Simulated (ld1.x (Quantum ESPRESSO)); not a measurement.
## No: RRKJ pseudisation with PBE, scalar-relativistic reference atom.

Input for ld1.x (Quantum ESPRESSO) 7.5:

```
&input
   title='No', zed=102., rel=1, dft='PBE', iswitch=3,
   config='[Rn] 5f14 6d0.5 7s1.5 7p0',
   nld=4, rlderiv=2.30, eminld=-13.0, emaxld=5.0, deld=0.04
 /
 &inputp
   pseudotype=2, tm=.false., lloc=2,
   nlcc=.false.,
   file_pseudopw='No.UPF', file_wfcaegen='ae.wfc', file_wfcncgen='nc.wfc', file_beta='beta', file_chi='chi'
 /
4
6S  1  0   2.00   0.00  1.50  1.50  0.0
6P  2  1   6.00   0.00  2.10  2.10  0.0
5F  4  3  14.00   0.00  1.30  1.30  0.0
5D  3  2  10.00   0.00  0.75  0.75  0.0
 &test
   configts(1)='5d10 5f14 6s2 6p6 6d0.5 7s1.5 7p0'
 /
```

Command:

```bash
ld1.x < No.in > No.out
```

Resulting log (shortened: banner, matrices, multipoles, cross overlaps and the repeated all-electron block are left out):

```
[... start of the log left out ...]
     s(1S/1S) =  1.000000  <r> =   0.0116  <r2> =    0.0002  r(max) =   0.0066
     s(2S/2S) =  1.000000  <r> =   0.0486  <r2> =    0.0028  r(max) =   0.0408
     s(2P/2P) =  1.000000  <r> =   0.0469  <r2> =    0.0027  r(max) =   0.0360
     s(3S/3S) =  1.000000  <r> =   0.1258  <r2> =    0.0182  r(max) =   0.1165
     s(3P/3P) =  1.000000  <r> =   0.1329  <r2> =    0.0205  r(max) =   0.1225
     s(4S/4S) =  1.000000  <r> =   0.2698  <r2> =    0.0821  r(max) =   0.2592
     s(4P/4P) =  1.000000  <r> =   0.2959  <r2> =    0.0994  r(max) =   0.2830
     s(3D/3D) =  1.000000  <r> =   0.1216  <r2> =    0.0173  r(max) =   0.1003
     s(5S/5S) =  1.000000  <r> =   0.5447  <r2> =    0.3316  r(max) =   0.5221
     s(5P/5P) =  1.000000  <r> =   0.6212  <r2> =    0.4332  r(max) =   0.5916
     s(4D/4D) =  1.000000  <r> =   0.3057  <r2> =    0.1073  r(max) =   0.2830
     s(6S/6S) =  1.000000  <r> =   1.2036  <r2> =    1.6215  r(max) =   1.0915
     s(5D/5D) =  1.000000  <r> =   0.7160  <r2> =    0.5823  r(max) =   0.6538
     s(4F/4F) =  1.000000  <r> =   0.2945  <r2> =    0.1006  r(max) =   0.2435
     s(6P/6P) =  1.000000  <r> =   1.5660  <r2> =    2.7805  r(max) =   1.3499
     s(5F/5F) =  1.000000  <r> =   1.0593  <r2> =    1.4092  r(max) =   0.7886
     s(6D/6D) =  1.000000  <r> =   4.8243  <r2> =   32.1879  r(max) =   2.4906
     s(7S/7S) =  1.000000  <r> =   3.7492  <r2> =   16.0947  r(max) =   3.0803
     s(7P/7P) =  1.000000  <r> =   6.5345  <r2> =   50.2088  r(max) =   5.0786

     ------------------------ End of All-electron run ------------------------

     --------------------- Generating NC pseudopotential ---------------------

      Generating local pot.: lloc=2, matching radius rcloc =   0.7500

      Wfc   6S  rcut= 1.492  Estimated cut-off energy=       58.76 Ry
     l=   0 Node at 0.43824691
      This function has    1 nodes for 0 < r <    1.492

 %%%%%%%%%%%%%%%%%%%%%%%%%%%%%%%%%%%%%%%%%%%%%%%%%%%%%%%%%%%%%%%%%%%%%%%%%%%%%%
     Error in routine compute_phi (1):
     phi has nodes before r_c
 %%%%%%%%%%%%%%%%%%%%%%%%%%%%%%%%%%%%%%%%%%%%%%%%%%%%%%%%%%%%%%%%%%%%%%%%%%%%%%

     stopping ...
```

The run stopped because the RRKJ expansion in Bessel functions gave a pseudo-wave with a node inside its radius.

The run took about 0.3 s on one core of a shared server CPU.
